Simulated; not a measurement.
Ionisation of the rutherfordium ion Rf+, [Rn] 5f14 6d1 7s2, to [Rn] 5f14 7s2 as the strength of local exchange is varied. All-electron calculation, Dirac Kohn-Sham, Slater X-alpha exchange (alpha = 2/3 is LDA exchange), no correlation, spin-unpolarised, spherical densities, point nucleus; open shells fill j = l - 1/2 first. Program: a radial shooting solver on a logarithmic mesh with Libxc functionals.

alpha  E(Rf+) (hartree)  exchange (hartree)  IE (eV)  -e of the level emptied (eV)  <r> of it (bohr)
0.614       -38703.0828           -530.0185   12.793                 8.450 (6d3/2)             2.438
0.667       -38748.8622           -576.4888   13.414                 9.000 (6d3/2)             2.393
0.808       -38870.9308           -700.6717   15.135                10.543 (6d3/2)             2.286
0.811       -38873.5324           -703.3226   15.173                10.577 (6d3/2)             2.283
0.821       -38882.2057           -712.1617   15.299                10.691 (6d3/2)             2.276
0.823       -38883.9406           -713.9300   15.324                10.714 (6d3/2)             2.275
0.881       -38934.2882           -765.2812   16.066                11.386 (6d3/2)             2.236

NIST Atomic Spectra Database: 14.35 +/- 0.04 eV (theoretical). The Delta-SCF value meets it near alpha = 0.74. Spin polarisation and multiplet splitting are left out, so open shells lie too high by an amount that depends on their filling.

Beside tabulated values, note that spin-unpolarised runs miss the spin-polarisation part of the exchange energy of open shells.

Cost: 14 timed runs behind this took 0.16 to 0.18 s of wall time each (median 0.17 s), on one thread (processor not recorded).
